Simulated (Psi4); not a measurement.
BiF$_{3}$ (SMILES [F][Bi]([F])[F]), singlet, at a GFN2-xTB geometry (such geometries of metal compounds can be far from the true shape) (core potentials on Bi).

The Psi4 input:
```
memory 2 GB

molecule {
0 1
  Bi    0.00283361   -0.00403046    0.27310711
  F    -1.35263607   -1.00980650   -0.84069305
  F    -0.22186672    1.68716206   -0.81262393
  F     1.54837061   -0.64018572   -0.86533751
}

set basis def2-svp

energy('scf')
print_variables()
```

Problem. What does this run give for the total energy, number of basis functions, nuclear repulsion energy?

Solution. 
The total energy comes out as -511.663520 Ha. The number of basis functions comes out as 68 and the nuclear repulsion energy is 206.4719 Eh.
